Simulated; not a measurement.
Results of a calculation; reference values are marked as such.
Species: Hf+. Configuration: [Xe] 4f14 5d1 6s2. Code: a radial shooting solver on a logarithmic mesh with Libxc functionals. Model: Dirac Kohn-Sham, PBE, spin-unpolarised, spherical densities, point nucleus; open shells are shared between the two j in proportion to 2j + 1.

Unscreened Slater integrals over Kohn-Sham orbitals (eV). Large and small components are both included.

| integral | value |
|---|---|
| F0(5d5/2,5d5/2) | 11.244 |
| F2(5d5/2,5d5/2) | 5.6591 |
| F4(5d5/2,5d5/2) | 3.6651 |
| F0(5d5/2,5d3/2) | 11.432 |
| F2(5d5/2,5d3/2) | 5.7536 |
| G2(5d5/2,5d3/2) | 5.7490 |
| G4(5d5/2,5d3/2) | 3.7254 |
| F0(5d5/2,6s1/2) | 8.9117 |
| G2(5d5/2,6s1/2) | 2.9198 |
| F0(5d5/2,4f7/2) | 14.816 |
| F2(5d5/2,4f7/2) | 3.1956 |
| F4(5d5/2,4f7/2) | 1.4868 |
| G1(5d5/2,4f7/2) | 1.3927 |
| G3(5d5/2,4f7/2) | 1.1250 |
| G5(5d5/2,4f7/2) | 0.85495 |
| F0(5d3/2,5d3/2) | 11.630 |
| F2(5d3/2,5d3/2) | 5.8614 |
| F0(5d3/2,6s1/2) | 8.9904 |
| G2(5d3/2,6s1/2) | 2.7802 |
| F0(5d3/2,4f7/2) | 15.276 |
| F2(5d3/2,4f7/2) | 3.4130 |
| G3(5d3/2,4f7/2) | 1.2314 |
| G5(5d3/2,4f7/2) | 0.93338 |
| F0(6s1/2,6s1/2) | 7.8668 |
| F0(6s1/2,4f7/2) | 10.281 |
| G3(6s1/2,4f7/2) | 0.33770 |
| F0(4f7/2,4f7/2) | 37.208 |
| F2(4f7/2,4f7/2) | 17.608 |
| F4(4f7/2,4f7/2) | 11.033 |
| F6(4f7/2,4f7/2) | 7.9335 |

Timing: the run behind this took 0.18 s of wall time on one thread (processor not recorded).
